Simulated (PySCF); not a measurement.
Input for PySCF:
```python
from pyscf import gto, scf, dft

mol = gto.Mole()
mol.atom = '''
    C     2.35431956    0.81541213    1.45255603
    C     1.58904828   -0.09507759    1.32850377
    C     0.61630605   -1.15497238    1.14979728
    C    -0.74975818   -0.59773637    0.77172583
    Br   -0.70896828    0.26789260   -0.98346485
    H     3.04199332    1.59902711    1.56517330
    H     0.51486730   -1.71458992    2.08602508
    H     0.97031096   -1.84149512    0.37463507
    H    -1.49502764   -1.38944014    0.70234353
    H    -1.07774809    0.16450252    1.47759508
'''
mol.basis = 'sto-3g'
mol.verbose = 4
mol.max_memory = 1800
mol.build()

mf = dft.RKS(mol)
mf.xc = 'pbe'
mf = mf.density_fit(auxbasis='def2-universal-jkfit')
mf.kernel()
```

Task: What does this run give for the HOMO-LUMO gap, number of basis functions, Mulliken (on the basis functions themselves) charges in atom order, dipole moment, HOMO energy?

Result: 
- HOMO-LUMO gap: 6.46 eV
- number of basis functions: 43
- Mulliken (on the basis functions themselves) charges in atom order: C1 -0.14, C2 -0.04, C3 -0.17, C4 -0.19, Br5 -0.03, H6 0.12, H7 0.11, H8 0.12, H9 0.11, H10 0.11
- dipole moment: 1.63 D
- HOMO energy: -3.51 eV
